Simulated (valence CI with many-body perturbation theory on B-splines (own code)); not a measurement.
No LXXXVIII: electric-dipole lines

Computed by relativistic CI+MBPT: five valence electrons over a frozen Dirac-Fock core [Ne], radial functions for each j: 9 s, 9 p, 8 d, 6 f, 3 g, 1 h, with the one-electron correlation potential Σ1, the two-electron term Σ2, the three-electron term Σ3, Breit, model QED; selected CI, second order for the rest (own B-spline code, finite nucleus).

No measured spectrum was set against this ion. As an estimate, large intervals hold to a few tenths of a per cent, small ones and those within an open d or f shell to about a per cent. Among the levels kept, up to 620 cm⁻¹ of a level comes from second order outside the variational space, and about a tenth of that is noise between levels of different J, which matters for small intervals.

Lines 51 to 100 of 223 in falling wavelength, among levels below 23761 × 10³ cm⁻¹, chosen from the strongest by gf and those to the six lowest levels. Wavelengths and rates use the calculated energies. Electric multipoles are in the length gauge, E1 and E2 with the static RPA response of the core. Weak lines are less certain than strong ones. Lines between different terms over intervals too small for the method are left out, as are lines whose strength nearly cancels. The highest levels of a list are the least certain.

Levels are named by their leading jj configuration (3d3/2^4 stands for four electrons in 3d with j = 3/2), which in mixed levels can hold well under half, so a name can repeat and another be missing. Letters in brackets count levels of one name in rising energy.

```
λ vac (Å)                               Upper                               Lower   A (s⁻¹)  log gf  Branch %
    37.47  (3s 3p1/2^2 3p3/2 3d3/2) J=3/2 [b]  (3s^2 3p1/2 3p3/2 3d3/2) J=3/2 [b]  4.66e+10   -1.41       0.6
    37.18  (3s 3p1/2^2 3p3/2 3d3/2) J=3/2 [b]  (3s^2 3p1/2 3p3/2 3d3/2) J=1/2 [a]  4.43e+10   -1.44       0.6
    37.14          (3s^2 3p1/2 3d3/2^2) J=5/2  (3s^2 3p1/2 3p3/2 3d3/2) J=3/2 [b]  1.36e+10   -1.77       0.3
    37.07          (3s 3p1/2^2 3d3/2^2) J=5/2          (3s^2 3p1/2 3d3/2^2) J=5/2  4.13e+10   -1.29      17.5
    36.88      (3s^2 3p1/2 3d3/2 3d5/2) J=9/2  (3s^2 3p1/2 3p3/2 3d5/2) J=7/2 [b]  6.36e+09   -1.89       0.4
    36.75          (3s 3p1/2^2 3d3/2^2) J=5/2  (3s 3p1/2^2 3p3/2 3d3/2) J=3/2 [b]  5.15e+10   -1.20      21.8
    36.73  (3s 3p1/2^2 3p3/2 3d5/2) J=7/2 [a]  (3s^2 3p1/2 3p3/2 3d5/2) J=7/2 [a]  1.22e+10   -1.71       0.5
    36.69  (3s^2 3p1/2 3p3/2 3d3/2) J=3/2 [b]          (3s^2 3p1/2 3p3/2^2) J=5/2  8.14e+10   -1.18       1.2
    36.64  (3s^2 3p1/2 3d3/2 3d5/2) J=3/2 [a]  (3s^2 3p1/2 3p3/2 3d5/2) J=5/2 [b]  1.22e+10   -2.01       0.4
    36.59  (3s 3p1/2^2 3p3/2 3d5/2) J=7/2 [b]      (3s^2 3p1/2 3p3/2 3d5/2) J=9/2  9.00e+10   -0.84       0.6
    36.26  (3s 3p1/2^2 3p3/2 3d3/2) J=3/2 [b]  (3s^2 3p1/2 3p3/2 3d3/2) J=5/2 [a]  5.50e+10   -1.36       0.7
    36.21  (3s^2 3p1/2 3p3/2 3d3/2) J=5/2 [a]          (3s^2 3p1/2 3p3/2^2) J=3/2  1.60e+09   -2.72       3.5
    36.17          (3s 3p1/2^2 3p3/2^2) J=1/2          (3s^2 3p1/2 3p3/2^2) J=3/2  2.31e+08   -4.04       0.0
    36.09      (3s^2 3p1/2 3p3/2 3d3/2) J=7/2          (3s^2 3p1/2 3p3/2^2) J=5/2  6.11e+09   -2.02      69.9
    35.95          (3s^2 3p1/2 3d3/2^2) J=5/2  (3s^2 3p1/2 3p3/2 3d3/2) J=5/2 [a]  9.28e+09   -1.97       0.2
    35.75  (3s 3p1/2^2 3p3/2 3d3/2) J=3/2 [a]          (3s 3p1/2^2 3p3/2^2) J=5/2  4.04e+10   -1.51       3.1
    35.49          (3s^2 3p1/2^2 3d3/2) J=3/2          (3s^2 3p1/2^2 3p3/2) J=3/2  2.78e+10   -1.68     100.0
    35.49  (3s^2 3p1/2 3d3/2 3d5/2) J=5/2 [a]  (3s^2 3p1/2 3p3/2 3d5/2) J=3/2 [a]  1.49e+10   -1.77       0.5
    35.34          (3s 3p1/2^2 3d3/2^2) J=1/2  (3s 3p1/2^2 3p3/2 3d3/2) J=1/2 [b]  7.69e+10   -1.54      36.2
    35.33  (3s^2 3p1/2 3p3/2 3d3/2) J=1/2 [a]          (3s^2 3p1/2 3p3/2^2) J=3/2  1.44e+10   -2.27       1.0
    35.32  (3s 3p1/2^2 3p3/2 3d3/2) J=1/2 [b]  (3s^2 3p1/2 3p3/2 3d3/2) J=3/2 [b]  1.42e+11   -1.28       0.8
    35.08  (3s^2 3p1/2 3p3/2 3d3/2) J=3/2 [b]          (3s^2 3p1/2 3p3/2^2) J=3/2  6.08e+08   -3.35       0.0
    35.06  (3s 3p1/2^2 3p3/2 3d3/2) J=3/2 [b]  (3s^2 3p1/2 3p3/2 3d3/2) J=3/2 [a]  1.64e+10   -1.92       0.2
    34.97  (3s 3p1/2^2 3p3/2 3d5/2) J=3/2 [b]  (3s^2 3p1/2 3p3/2 3d5/2) J=5/2 [a]  2.29e+10   -1.78       0.2
    34.97          (3s^2 3p1/2 3d3/2^2) J=1/2  (3s^2 3p1/2 3p3/2 3d3/2) J=1/2 [b]  4.28e+10   -1.80       0.0
    34.79  (3s 3p1/2^2 3p3/2 3d5/2) J=7/2 [b]  (3s^2 3p1/2 3p3/2 3d5/2) J=7/2 [a]  4.05e+10   -1.23       0.3
    34.59          (3s 3p1/2^2 3d3/2^2) J=3/2  (3s 3p1/2^2 3p3/2 3d3/2) J=3/2 [a]  3.39e+10   -1.61      18.5
    34.50          (3s 3p1/2^2 3d3/2^2) J=5/2      (3s 3p1/2^2 3p3/2 3d3/2) J=7/2  2.10e+10   -1.65       8.9
    34.34  (3s^2 3p1/2 3d3/2 3d5/2) J=3/2 [a]  (3s^2 3p1/2 3p3/2 3d5/2) J=5/2 [a]  1.34e+10   -2.02       0.4
    34.27      (3s 3p1/2^2 3p3/2 3d3/2) J=7/2          (3s 3p1/2^2 3p3/2^2) J=5/2  1.49e+10   -1.68       6.7
    33.57  (3s 3p1/2^2 3p3/2 3d3/2) J=5/2 [b]      (3s^2 3p1/2 3p3/2 3d3/2) J=7/2  3.78e+10   -1.42       0.1
    33.43          (3s 3p1/2^2 3d3/2^2) J=1/2  (3s 3p1/2^2 3p3/2 3d3/2) J=3/2 [b]  3.18e+10   -1.97      15.0
    33.25  (3s^2 3p1/2 3d3/2 3d5/2) J=7/2 [a]  (3s^2 3p1/2 3p3/2 3d5/2) J=7/2 [a]  9.07e+09   -1.92       0.3
    33.17      (3s^2 3p1/2 3d3/2 3d5/2) J=9/2      (3s^2 3p1/2 3p3/2 3d5/2) J=9/2  3.28e+10   -1.27       1.9
    32.91          (3s 3p1/2^2 3d3/2^2) J=5/2  (3s 3p1/2^2 3p3/2 3d3/2) J=5/2 [a]  1.63e+10   -1.80       6.9
    32.12  (3s 3p1/2^2 3p3/2 3d3/2) J=5/2 [b]  (3s^2 3p1/2 3p3/2 3d3/2) J=5/2 [a]  1.51e+10   -1.85       0.0
    32.06          (3s^2 3p1/2 3d3/2^2) J=3/2  (3s^2 3p1/2 3p3/2 3d3/2) J=5/2 [b]  2.52e+10   -1.81       0.0
    31.51  (3s^2 3p1/2 3p3/2 3d3/2) J=1/2 [b]          (3s^2 3p1/2 3p3/2^2) J=1/2  8.57e+09   -2.59       0.0
    31.42  (3s^2 3p1/2 3p3/2 3d3/2) J=5/2 [b]          (3s^2 3p1/2 3p3/2^2) J=5/2  8.12e+09   -2.14       0.0
    30.94  (3s^2 3p1/2 3p3/2 3d3/2) J=3/2 [c]          (3s^2 3p1/2 3p3/2^2) J=1/2  3.55e+09   -2.69       0.0
    30.89  (3s^2 3p1/2 3d3/2 3d5/2) J=5/2 [c]  (3s^2 3p1/2 3p3/2 3d5/2) J=7/2 [b]  1.39e+10   -1.92       0.0
    30.23  (3s^2 3p1/2 3p3/2 3d3/2) J=5/2 [b]          (3s^2 3p1/2 3p3/2^2) J=3/2  1.75e+09   -2.84       0.0
    29.18  (3s^2 3p1/2 3p3/2 3d3/2) J=3/2 [c]          (3s^2 3p1/2 3p3/2^2) J=5/2  1.73e+10   -2.05       0.0
    28.62  (3s^2 3p1/2 3p3/2 3d3/2) J=1/2 [b]          (3s^2 3p1/2 3p3/2^2) J=3/2  1.92e+10   -2.33       0.0
    28.15  (3s^2 3p1/2 3p3/2 3d3/2) J=3/2 [c]          (3s^2 3p1/2 3p3/2^2) J=3/2  2.11e+09   -3.00       0.0
    28.14  (3s^2 3p1/2 3d3/2 3d5/2) J=7/2 [b]      (3s^2 3p1/2 3p3/2 3d5/2) J=9/2  1.20e+10   -1.94       0.0
    20.57  (3s 3p1/2^2 3p3/2 3d5/2) J=3/2 [a]  (3s^2 3p1/2 3p3/2 3d3/2) J=3/2 [c]  9.43e+10   -1.62       2.1
    20.33  (3s 3p1/2^2 3p3/2 3d5/2) J=3/2 [a]  (3s^2 3p1/2 3p3/2 3d3/2) J=1/2 [b]  5.21e+10   -1.89       1.1
    19.80  (3s 3p1/2^2 3p3/2 3d5/2) J=7/2 [a]  (3s^2 3p1/2 3p3/2 3d3/2) J=5/2 [b]  5.95e+10   -1.55       2.3
    19.31  (3s^2 3p1/2 3d3/2 3d5/2) J=5/2 [b]  (3s^2 3p1/2 3p3/2 3d3/2) J=3/2 [c]  5.74e+10   -1.72       0.9
```

The calculation behind this took 2.7 min (wall time) on one thread of Intel Xeon 6975P-C (Granite Rapids). The host was shared with other jobs.
